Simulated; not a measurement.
Relaxation of C3H9Ga (intended: SMILES CC[CH2][GaH2]; torsions set: C1-C2-C3-Ga4 = 120 deg, H5-C1-C2-C3 = 120 deg, C2-C3-Ga4-H12 = 0 deg). Method: PBE0/def2-TZVP, restricted.

Input:
```yaml
crystal:
  periodic: [false, false, false]
  atoms:
    - { symbol: C, position_ang: [-0.6628, 1.6096, -0.3574] }
    - { symbol: C, position_ang: [-0.6947, 0.1661, 0.0741] }
    - { symbol: C, position_ang: [0.3304, -0.6796, -0.6057] }
    - { symbol: Ga, position_ang: [1.5326, -1.4596, 0.8011] }
    - { symbol: H, position_ang: [-1.6745, 1.8119, -0.7895] }
    - { symbol: H, position_ang: [-0.4324, 2.3128, 0.4531] }
    - { symbol: H, position_ang: [0.0262, 1.7508, -1.2353] }
    - { symbol: H, position_ang: [-1.6939, -0.2352, -0.1686] }
    - { symbol: H, position_ang: [-0.4668, 0.1509, 1.1564] }
    - { symbol: H, position_ang: [-0.0526, -1.4343, -1.2894] }
    - { symbol: H, position_ang: [0.9902, 0.0202, -1.1742] }
    - { symbol: H, position_ang: [1.0791, -0.9663, 2.3425] }
    - { symbol: H, position_ang: [1.7192, -3.0473, 0.793] }
basis:
  gaussian: { orbitals: def2-TZVP }
hamiltonian:
  xc: pbe0
magnetization:
  spin_polarized: false
relax:
  f_tol: 0.004
  max_steps: 150
  escape_saddle: false
```

Output:

```
[...]
reference -55625.61425953 eV, -2044.2036196420 hartree; 29, 29 occupied and 166, 166 virtual orbitals, 1349 factors
relax step  20: F+E_penalty+E_count = -55625.61422233 eV  Δ(F+E_penalty+E_count) = -8.133e-4 eV  max|allowed force component| = 4.483e-2 eV/Å  Δτ_max = 0.0262 Å  (31 SCF iters, accepted)
these checks for a lower state are left out or cut short: starts, cluster_reference, orbital_swaps, neighbouring_geometries, increment
integrals: 0.12 GiB planned
1349 factors; their error is unknown
mean field: 1.09 GiB planned
mean field evaluation 160: about -55625.6147 eV, gradient 9.3e-6 eV
mean field -55625.61467942 eV, -2044.2036350730 hartree, gradient 9.3e-6 eV, S^2 0.000000; 0 other end points of the search recorded, 0 dependent functions left out
the calculation of the forces begins
reference -55625.61471664 eV, -2044.2036364405 hartree; 29, 29 occupied and 166, 166 virtual orbitals, 1349 factors
relax step  21: F+E_penalty+E_count = -55625.61467942 eV  Δ(F+E_penalty+E_count) = -4.571e-4 eV  max|allowed force component| = 4.397e-3 eV/Å  Δτ_max = 0.0333 Å  (31 SCF iters, accepted)
these checks for a lower state are left out or cut short: starts, cluster_reference, orbital_swaps, neighbouring_geometries, increment
integrals: 0.12 GiB planned
1349 factors; their error is unknown
mean field: 1.09 GiB planned
mean field -55625.61502893 eV, -2044.2036479172 hartree, gradient 1.1e-5 eV, S^2 0.000000; 0 other end points of the search recorded, 0 dependent functions left out
the calculation of the forces begins
reference -55625.61506617 eV, -2044.2036492858 hartree; 29, 29 occupied and 166, 166 virtual orbitals, 1349 factors
relax step  22: F+E_penalty+E_count = -55625.61502893 eV  Δ(F+E_penalty+E_count) = -3.495e-4 eV  max|allowed force component| = 2.574e-2 eV/Å  Δτ_max = 0.0847 Å  (30 SCF iters, accepted)
these checks for a lower state are left out or cut short: starts, cluster_reference, orbital_swaps, neighbouring_geometries, increment
integrals: 0.12 GiB planned
1349 factors; their error is unknown
mean field: 1.09 GiB planned
mean field -55625.61438719 eV, -2044.2036243336 hartree, gradient 1.1e-5 eV, S^2 0.000000; 0 other end points of the search recorded, 0 dependent functions left out
the calculation of the forces begins
reference -55625.61442443 eV, -2044.2036257020 hartree; 29, 29 occupied and 166, 166 virtual orbitals, 1349 factors
relax step  23: F+E_penalty+E_count = -55625.61438719 eV  Δ(F+E_penalty+E_count) = +6.417e-4 eV  max|allowed force component| = 7.926e-2 eV/Å  Δτ_max = 0.0841 Å  (30 SCF iters, rejected (line search))
these checks for a lower state are left out or cut short: starts, cluster_reference, orbital_swaps, neighbouring_geometries, increment
integrals: 0.12 GiB planned
1349 factors; their error is unknown
mean field: 1.09 GiB planned
mean field -55625.61523154 eV, -2044.2036553628 hartree, gradient 9.4e-6 eV, S^2 0.000000; 0 other end points of the search recorded, 0 dependent functions left out
the calculation of the forces begins
reference -55625.61526878 eV, -2044.2036567314 hartree; 29, 29 occupied and 166, 166 virtual orbitals, 1349 factors
relax step  24: F+E_penalty+E_count = -55625.61523154 eV  Δ(F+E_penalty+E_count) = -2.026e-4 eV  max|allowed force component| = 1.294e-2 eV/Å  Δτ_max = 0.0386 Å  (31 SCF iters, accepted)
these checks for a lower state are left out or cut short: starts, cluster_reference, orbital_swaps, neighbouring_geometries, increment
integrals: 0.12 GiB planned
1349 factors; their error is unknown
mean field: 1.09 GiB planned
mean field -55625.61528254 eV, -2044.2036572373 hartree, gradient 9.3e-6 eV, S^2 0.000000; 0 other end points of the search recorded, 0 dependent functions left out
the calculation of the forces begins
reference -55625.61531979 eV, -2044.2036586059 hartree; 29, 29 occupied and 166, 166 virtual orbitals, 1349 factors
relax step  25: F+E_penalty+E_count = -55625.61528254 eV  Δ(F+E_penalty+E_count) = -5.101e-5 eV  max|allowed force component| = 1.276e-2 eV/Å  Δτ_max = 0.0206 Å  (31 SCF iters, accepted)
these checks for a lower state are left out or cut short: starts, cluster_reference, orbital_swaps, neighbouring_geometries, increment
integrals: 0.12 GiB planned
1349 factors; their error is unknown
mean field: 1.09 GiB planned
mean field evaluation 192: about -55625.6153 eV, gradient 2.4e-4 eV
mean field -55625.61533432 eV, -2044.2036591399 hartree, gradient 9.3e-6 eV, S^2 0.000000; 0 other end points of the search recorded, 0 dependent functions left out
the calculation of the forces begins
reference -55625.61537156 eV, -2044.2036605086 hartree; 29, 29 occupied and 166, 166 virtual orbitals, 1349 factors
relax step  26: F+E_penalty+E_count = -55625.61533432 eV  Δ(F+E_penalty+E_count) = -5.177e-5 eV  max|allowed force component| = 7.711e-3 eV/Å  Δτ_max = 0.0242 Å  (31 SCF iters, accepted)
these checks for a lower state are left out or cut short: starts, cluster_reference, orbital_swaps, neighbouring_geometries, increment
integrals: 0.12 GiB planned
1349 factors; their error is unknown
mean field: 1.09 GiB planned
mean field -55625.61535832 eV, -2044.2036600219 hartree, gradient 9.2e-6 eV, S^2 0.000000; 0 other end points of the search recorded, 0 dependent functions left out
the calculation of the forces begins
reference -55625.61539556 eV, -2044.2036613907 hartree; 29, 29 occupied and 166, 166 virtual orbitals, 1349 factors
relax step  27: F+E_penalty+E_count = -55625.61535832 eV  Δ(F+E_penalty+E_count) = -2.400e-5 eV  max|allowed force component| = 4.499e-3 eV/Å  Δτ_max = 0.0174 Å  (31 SCF iters, accepted)
these checks for a lower state are left out or cut short: starts, cluster_reference, orbital_swaps, neighbouring_geometries, increment
integrals: 0.12 GiB planned
1349 factors; their error is unknown
mean field: 1.09 GiB planned
mean field -55625.61536394 eV, -2044.2036602286 hartree, gradient 9.2e-6 eV, S^2 0.000000; 0 other end points of the search recorded, 0 dependent functions left out
the calculation of the forces begins
reference -55625.61540119 eV, -2044.2036615974 hartree; 29, 29 occupied and 166, 166 virtual orbitals, 1349 factors
relax step  28: F+E_penalty+E_count = -55625.61536394 eV  Δ(F+E_penalty+E_count) = -5.625e-6 eV  max|allowed force component| = 4.475e-3 eV/Å  Δτ_max = 0.0054 Å  (32 SCF iters, accepted)
these checks for a lower state are left out or cut short: starts, cluster_reference, orbital_swaps, neighbouring_geometries, increment
integrals: 0.12 GiB planned
1349 factors; their error is unknown
mean field: 1.09 GiB planned
mean field -55625.61536773 eV, -2044.2036603676 hartree, gradient 9.2e-6 eV, S^2 0.000000; 0 other end points of the search recorded, 0 dependent functions left out
the calculation of the forces begins
reference -55625.61540497 eV, -2044.2036617365 hartree; 29, 29 occupied and 166, 166 virtual orbitals, 1349 factors
relax step  29: F+E_penalty+E_count = -55625.61536773 eV  Δ(F+E_penalty+E_count) = -3.783e-6 eV  max|allowed force component| = 3.371e-3 eV/Å  Δτ_max = 0.0037 Å  (32 SCF iters, accepted)
integrals: 0.12 GiB planned
1349 factors; their error is unknown
mean field: 1.09 GiB planned
mean field evaluation 224: about -55614.6100 eV, gradient 7.0e1 eV
mean field -55625.61536773 eV, -2044.2036603676 hartree, gradient 9.2e-6 eV, S^2 0.000000; 1 other end points of the search recorded, 0 dependent functions left out
the calculation of the forces begins
reference -55625.61540497 eV, -2044.2036617365 hartree; 29, 29 occupied and 166, 166 virtual orbitals, 1349 factors
Total energy: -55625.61540497 eV, -2044.2036617365 hartree
Atom 0 at    -0.916000     1.556819    -0.713538 Å, force     0.000421    -0.000434     0.000489 eV/Å
Atom 1 at    -0.567259     0.421287     0.236878 Å, force     0.001351    -0.000761    -0.001458 eV/Å
Atom 2 at     0.593211    -0.437400    -0.253117 Å, force    -0.001456     0.003351     0.000736 eV/Å
Atom 3 at     1.128964    -1.940645     0.909765 Å, force    -0.003371    -0.001256    -0.002454 eV/Å
Atom 4 at    -1.749767     2.156392    -0.338563 Å, force    -0.000488     0.000002     0.000025 eV/Å
Atom 5 at    -0.061384     2.224502    -0.855863 Å, force    -0.000123     0.000321    -0.000089 eV/Å
Atom 6 at    -1.197340     1.171219    -1.697695 Å, force    -0.000160    -0.000030    -0.000327 eV/Å
Atom 7 at    -1.452790    -0.205472     0.390487 Å, force    -0.000616    -0.000121     0.000279 eV/Å
Atom 8 at    -0.330833     0.836171     1.223064 Å, force     0.000536     0.000395     0.000549 eV/Å
Atom 9 at     0.368111    -0.859107    -1.241991 Å, force     0.000552    -0.000774    -0.000283 eV/Å
Atom 10 at     1.486955     0.180262    -0.414390 Å, force     0.000452     0.000433     0.000002 eV/Å
Atom 11 at     0.377267    -2.223261     2.265982 Å, force    -0.000154     0.000306     0.002586 eV/Å
Atom 12 at     2.320864    -2.880768     0.489081 Å, force     0.003057    -0.001432    -0.000057 eV/Å
Dipole moment:    -0.045321     0.119787    -0.088231 e Å
```

Vibrations at the relaxed geometry, end of the output:

```
Atom 5 at    -0.061385     2.224502    -0.855863 Å, force    -0.000130     0.000345    -0.000009 eV/Å
Atom 6 at    -1.197340     1.171219    -1.697695 Å, force    -0.000209    -0.000103    -0.000261 eV/Å
Atom 7 at    -1.452790    -0.205472     0.390487 Å, force    -0.000700    -0.000074     0.000335 eV/Å
Atom 8 at    -0.330833     0.836171     1.223064 Å, force     0.000458     0.000448     0.000592 eV/Å
Atom 9 at     0.368111    -0.859106    -1.241991 Å, force     0.000718    -0.000901    -0.000367 eV/Å
Atom 10 at     1.486955     0.180261    -0.414390 Å, force     0.000625     0.000319    -0.000076 eV/Å
Atom 11 at     0.377267    -2.223261     2.265982 Å, force    -0.000237     0.000426     0.002522 eV/Å
Atom 12 at     2.320864    -2.880768     0.489081 Å, force     0.003061    -0.001482    -0.000008 eV/Å
Dipole moment:    -0.045321     0.119785    -0.088229 e Å
Vibrations: 61.54 104.34 154.73 249.89 299.45 444.45 490.92 632.15 669.54 757.60 783.24 908.10 987.82 1051.83 1097.54 1187.28 1231.80 1327.83 1356.69 1400.51 1436.20 1478.60 1487.01 1494.79 1942.43 1945.97 3015.99 3035.10 3038.19 3045.03 3070.43 3111.97 3113.70 cm⁻¹, zero-point energy 2.877220 eV
```

Outcome: the intended bonds are there; minimum. Bonds are judged by distance (1.2 times the sum of covalent radii, 1.32 for bridging hydrogen, 1.5 where pieces are held stiffly; atoms across a flat four-ring of two O, N, S or halogen bridges, and doubly bridged s-block atoms, are not joined).
